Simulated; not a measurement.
Reactions of BrGeH$_{4}$OP (`[OH][GeH]([PH2])[Br]`).

Computed with an electronic-structure code on PBE0-D4/def2-TZVP structures; ΔE is electronic, products minus reactants. CCSD(T)/CBS is the MP2 limit (def2-TZVPP, def2-QZVPP) plus CCSD(T) − MP2 in def2-TZVPP, frozen cores. This one scheme is used for every species, atoms too. Functionals use def2-TZVPP. B3LYP here is the variant with VWN-RPA as its local correlation; programs differ in this. No spin–orbit coupling; open shells (•) take unrestricted orbitals. Spin–orbit coupling would lower the free atoms: a little for O; clearly for Br, Ge. For Br, Ga, Ge, Se outer-core shells are correlated without core-valence functions, so the limit isn't a true one: a few kJ/mol of doubt a bond, and 10 to 20 or more in all where bonds break to atoms. Scalar relativity is left out up to krypton. One conformer a species, not always the lowest.

```json
{"reaction": "`[OH][GeH]([PH2])[Br]` + `[SiH3][GaH2]` → `P[SiH2][GaH2]` + `[OH][GeH2][Br]`", "HF/CBS(def2) (kJ/mol)": "6", "PBE-D4 (kJ/mol)": "7", "PBE0-D4 (kJ/mol)": "6", "B3LYP-D4 (kJ/mol)": "11"}
{"reaction": "`[OH][GeH]([PH2])[Br]` + `[PH2][GaH2]` → `P[PH][GaH2]` + `[OH][GeH2][Br]`", "HF/CBS(def2) (kJ/mol)": "46", "PBE-D4 (kJ/mol)": "24", "PBE0-D4 (kJ/mol)": "25", "B3LYP-D4 (kJ/mol)": "35"}
{"reaction": "`[OH][GeH]([PH2])[Br]` + `C[SiH2]O` → `C[SiH2]OP` + `[OH][GeH2][Br]`", "HF/CBS(def2) (kJ/mol)": "14", "PBE-D4 (kJ/mol)": "53", "PBE0-D4 (kJ/mol)": "50", "B3LYP-D4 (kJ/mol)": "39"}
{"reaction": "`[OH][GeH]([PH2])[Br]` → `[OH][Ge][Br]` + PH₃", "HF/CBS(def2) (kJ/mol)": "46", "PBE-D4 (kJ/mol)": "50", "PBE0-D4 (kJ/mol)": "69", "B3LYP-D4 (kJ/mol)": "39"}
{"reaction": "`[OH][GeH]([PH2])[Br]` + `SC=[Se]` → `PSC=[Se]` + `[OH][GeH2][Br]`", "HF/CBS(def2) (kJ/mol)": "21", "PBE-D4 (kJ/mol)": "24", "PBE0-D4 (kJ/mol)": "26", "B3LYP-D4 (kJ/mol)": "25"}
{"reaction": "`[OH][GeH]([PH2])[Br]` → Br• + Ge• + 4 H• + O• + P•", "HF/CBS(def2) (kJ/mol)": "1573", "PBE-D4 (kJ/mol)": "2353", "PBE0-D4 (kJ/mol)": "2306", "B3LYP-D4 (kJ/mol)": "2316"}
{"reaction": "`[OH][GeH]([PH2])[Br]` + CH₃SH → `CSP` + `[OH][GeH2][Br]`", "HF/CBS(def2) (kJ/mol)": "15", "PBE-D4 (kJ/mol)": "22", "PBE0-D4 (kJ/mol)": "22", "B3LYP-D4 (kJ/mol)": "22"}
{"reaction": "`[OH][GeH]([PH2])[Br]` + `C1N[SiH2]1` → `[OH][GeH2][Br]` + `P[SiH]1CN1`", "HF/CBS(def2) (kJ/mol)": "5", "PBE-D4 (kJ/mol)": "4", "PBE0-D4 (kJ/mol)": "4", "B3LYP-D4 (kJ/mol)": "8"}
{"reaction": "`[OH][GeH]([PH2])[Br]` + `C[SeH]` → `C[Se]P` + `[OH][GeH2][Br]`", "HF/CBS(def2) (kJ/mol)": "2", "PBE-D4 (kJ/mol)": "10", "PBE0-D4 (kJ/mol)": "10", "B3LYP-D4 (kJ/mol)": "10"}
{"reaction": "`[OH][GeH]([PH2])[Br]` + H₂ → `[OH][GeH2][Br]` + PH₃", "HF/CBS(def2) (kJ/mol)": "-21", "PBE-D4 (kJ/mol)": "19", "PBE0-D4 (kJ/mol)": "14", "B3LYP-D4 (kJ/mol)": "12"}
```

**Question.** Give the CCSD(T)/CBS values in the same order. (Estimate.)

**Answer.** The calculation gave: 8, 26, 43, 60, 25, 2344, 22, 7, 10, 12 kJ/mol.

Largest T1 diagnostic: 0.017, for `SC=[Se]`.

Wall-clock times of runs on species here (2 to 11 atoms): PBE-D4/def2-TZVPP single point (19 runs), 0.1 to 4.2 s each on 2 to 4 threads; PBE0-D4/def2-TZVPP single point (19 runs), 0.05 to 6 s each on 2 to 4 threads; CCSD(T)/def2-QZVPP single point (4 runs), 0.15 to 14 s each on 2 to 4 threads, plus one NVIDIA H100 GPU for one of the runs; MP2/def2-QZVPP single point (15 runs), 7.5 to 34 s each on 2 to 4 threads; CCSD(T)/def2-TZVPP single point (19 runs), 0.1 s to 3.9 min each on 2 to 4 threads; PBE0-D4/def2-TZVP vibrational analysis (18 runs), 0.15 s to 3.3 min each on 2 to 4 threads. They ran on various AMD EPYC, Arm Neoverse and Intel Xeon processors (where recorded). Some hosts and some GPUs were shared with other jobs. The program was a development build.
